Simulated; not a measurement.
Gas-phase electronic energies from the program, PBE0-D4/def2-TZVP geometries. CBS: MP2 limit from def2 TZ/QZ plus the TZ coupled-cluster correction, frozen cores. Functionals use def2-TZVPP. Each species was taken in one conformer, which may not be the lowest.

Consider the redistribution: `BN=C=O` + `[AlH2][SiH]([SiH3])O[SiH3]` → `B[SiH]([SiH3])O[SiH3]` + `O=C=[N][AlH2]`.

```tsv
level	ΔE (kJ/mol)
ωB97M-V	-22.9
MP2/def2-TZVPP	-25.4
MP2/CBS(def2)	-25.6
CCSD/CBS(def2)	-26.2
```

**Question.** What does CCSD(T)/CBS give? (Estimate.)

**Answer.** The program gave: -23.3 kJ/mol. The listed levels differ from it by 0.4, -2.1, -2.3, -2.9 kJ/mol.

Largest T1 diagnostic among the species: 0.017.

In def2-TZVPP, CCSD(T) changes the Hartree–Fock value by +10.2 kJ/mol (the triples alone add +2.9 kJ/mol) and MP2 changes it by +7.9 kJ/mol. From PBE to PBE0 (25 % exact exchange), in def2-TZVPP and without D4, ΔE moves by −6.1 kJ/mol.

CCSD(T)/CBS has its own doubt, a few kJ/mol and more with outer-core shells, so smaller differences from it don't rank the levels.

Wall-clock times of runs on species here: CCSD(T)/def2-TZVPP single point (4 runs), 1.9 s to 11 min each. They ran on 2 to 4 threads of various AMD EPYC and Intel Xeon processors, plus one NVIDIA H100 GPU for one of the runs. Shared hosts and GPUs; development build.
